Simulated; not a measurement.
CsI, triplet, at the geometry of the source list (a higher spin typed on purpose: for a closed-shell molecule this is an excited state) (core potentials on Cs, I).

Here is a job for the program.
Input:
```yaml
crystal:
  periodic: [false, false, false]
  atoms:
    - {symbol: Cs, position_ang: [-1.12140000, -0.79660000, -0.95550000]}
    - {symbol: I, position_ang: [1.12140000, 0.79660000, 0.95550000]}
basis:
  gaussian:
    orbitals: def2-SV_P_.json
hamiltonian:
  xc: b3lyp
magnetization: {spin_polarized: true, initial_magnetization: 2}
```
The basis file holds def2-SV(P) in the JSON format of the Basis Set Exchange.

Q: Estimate the total energy that B3LYP/def2-SV(P) returns for this input.

A: -317.9024 Eh

Q: What <S^2> does B3LYP/def2-SV(P) give?

A: 2.001

Q: What is the computed number of basis functions (B3LYP/def2-SV(P))?

A: 50
